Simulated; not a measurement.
Program: an electronic-structure code.

Input:

```yaml
crystal:
  periodic: [false, false, false]
  atoms:
    - { symbol: Ge, position_ang: [-0.250158, -0.285763, -0.389705] }
    - { symbol: F, position_ang: [0.027797, 0.170469, 1.276167] }
    - { symbol: O, position_ang: [1.294085, -0.522107, -1.193932] }
    - { symbol: H, position_ang: [1.966977, -0.833634, -0.557731] }
    - { symbol: O, position_ang: [-1.159736, 0.922251, -1.286953] }
    - { symbol: H, position_ang: [-2.118866, 0.797343, -1.148887] }
    - { symbol: F, position_ang: [-1.188975, -1.749967, -0.266665] }
    - { symbol: H, position_ang: [1.924911, 2.473949, 2.341876] }
    - { symbol: H, position_ang: [1.439465, 1.922159, 2.111726] }
basis:
  gaussian: { orbitals: def2-SVP }
hamiltonian:
  xc: pbe
neb:
  order_check: false
  images: 5
  f_tol: 0.05
  max_iterations: 8
  final_atoms:
    - { symbol: Ge, position_ang: [-0.250158, -0.285763, -0.389705] }
    - { symbol: F, position_ang: [0.027797, 0.170469, 1.276167] }
    - { symbol: O, position_ang: [1.294085, -0.522107, -1.193932] }
    - { symbol: H, position_ang: [1.966977, -0.833634, -0.557731] }
    - { symbol: O, position_ang: [-1.159736, 0.922251, -1.286953] }
    - { symbol: H, position_ang: [-2.118866, 0.797343, -1.148887] }
    - { symbol: F, position_ang: [-1.188975, -1.749967, -0.266665] }
    - { symbol: H, position_ang: [1.924911, 2.473949, 2.341876] }
    - { symbol: H, position_ang: [1.439465, 1.922159, 2.111726] }
  initial_path: idpp
```

Run as:

```bash
$ dft run input.yaml --threads 2 --pin off --max-ram 3072MiB --backend cpu --events-out ev --progress --plain --runs-dir out
```

**Question.** Does this input run?

**Answer.** The input was rejected before any iteration.

```
Error: invalid value for `neb.final_atoms`: is identical to crystal.atoms — the two endpoints must differ for a path to exist
```

Run time: the PBE/def2-SVP path search behind this (9 atoms in its input) lasted 0.02 s of wall time on 2 threads of Arm Neoverse V2. The host was shared, so the time is rough. The program was a development build.
